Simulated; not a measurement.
The numbers below are computed, except where a source is named.
Species: the gallium ion Ga2+. Configuration: [Ar] 3d10 4s1. Level of theory: scalar-relativistic Kohn-Sham, PBE, spin-polarised, spherical densities, finite nucleus; open shells are filled with parallel spins first; Fermi nuclear charge, rms radius 3.9973 fm (a radial shooting solver on a logarithmic mesh with Libxc functionals).

Radial electron density D(r) = 4 pi r^2 rho(r):

```
   r/bohr * D(r) (the largest magnitude, 43.6, reaches the edge; | marks zero)
 0.001861 |*
 0.002132 | *
 0.002443 | *
 0.002798 | *
 0.003206 |  *
 0.003673 |   *
 0.004208 |    *
 0.004783 |     *
  0.00548 |       *
 0.006278 |         *
 0.007192 |           *
  0.00824 |             *
 0.009441 |                *
  0.01082 |                    *
  0.01239 |                        *
   0.0142 |                            *
  0.01627 |                                *
  0.01863 |                                    *
  0.02135 |                                        *
  0.02446 |                                           *
  0.02802 |                                              *
  0.03211 |                                               *
  0.03678 |                                               *
  0.04181 |                                             *
   0.0479 |                                           *
  0.05487 |                                        *
  0.06287 |                                      *
  0.07203 |                                     *
  0.08252 |                                      *
  0.09454 |                                         *
   0.1083 |                                              *
   0.1241 |                                                   *
   0.1422 |                                                      *
   0.1629 |                                                      *
   0.1866 |                                                   *
   0.2138 |                                            *
   0.2449 |                                    *
   0.2806 |                             *
   0.3215 |                          *
   0.3654 |                          *
   0.4186 |                             *
   0.4796 |                               *
   0.5495 |                                 *
   0.6296 |                               *
   0.7213 |                          *
   0.8264 |                    *
   0.9467 |              *
    1.085 |         *
    1.243 |      *
    1.424 |   *
    1.631 |  *
    1.869 | *
    2.141 |*
    2.453 |*
     2.81 *
    3.194 *
    3.659 *
    4.192 *
    4.803 *
    5.503 *
    6.305 *
```

D(r) has 3 maxima, at r = 0.0340, 0.154, 0.545 bohr, and minima at 0.0720, 0.343 bohr, inside which lie 2.08, 10.95 electrons.

The calculation behind this took 6.4 s of wall time on one thread (processor not recorded).
